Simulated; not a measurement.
Reaction (formal exchange of groups at the Si–Se bond): `C[Se][SiH2]O` + `CBS` → `O[SiH2]CBS` + `C[SeH]`

Computed with an electronic-structure code on PBE0-D4/def2-TZVP structures; ΔE is electronic, products minus reactants. CCSD(T)/CBS adds triple-zeta CCSD(T) − MP2 to the extrapolated MP2 energy (def2 sets, frozen cores). DFT in def2-TZVPP. B3LYP here is the variant with VWN-RPA as its local correlation; programs differ in this. For Se outer-core shells are correlated without core-valence functions, which leaves a few kJ/mol of doubt a bond. Scalar relativity is left out up to krypton. One conformer a species, not always the lowest.

Q: Is it downhill or uphill in electronic energy at CCSD(T)/CBS, and by how much? (Best estimate.)

A: The calculation gave: Uphill: ΔE = +52.8 kJ/mol.

Q: What do these levels give: PBE-D4, r2SCAN-D4, B3LYP-D4, ωB97M-V, B3LYP, MP2/def2-TZVPP, SCS-MP2/def2-TZVPP, CCSD(T)/def2-TZVPP, HF/def2-QZVPP, MP2/def2-QZVPP, HF/CBS(def2), CCSD/CBS(def2)? (Best estimate.)

A: the program gave: PBE-D4 53.3, r2SCAN-D4 52.8, B3LYP-D4 51.9, ωB97M-V 49.3, B3LYP 52.6, MP2/def2-TZVPP 51.0, SCS-MP2/def2-TZVPP 49.6, CCSD(T)/def2-TZVPP 47.6, HF/def2-QZVPP 52.8, MP2/def2-QZVPP 53.8, HF/CBS(def2) 52.7, CCSD/CBS(def2) 52.9 kJ/mol.

Largest T1 diagnostic among the species: 0.013.

Wall-clock times of runs on species here (6 to 12 atoms): PBE-D4/def2-TZVPP single point (4 runs), 1.1 to 2 s each on 2 to 4 threads; PBE0-D4/def2-TZVP vibrational analysis (2 runs), 43 to 62 s each on 2 threads. They ran on AMD EPYC 9R45 or Arm Neoverse V2 (where recorded). Some hosts were shared, and the program was a development build.
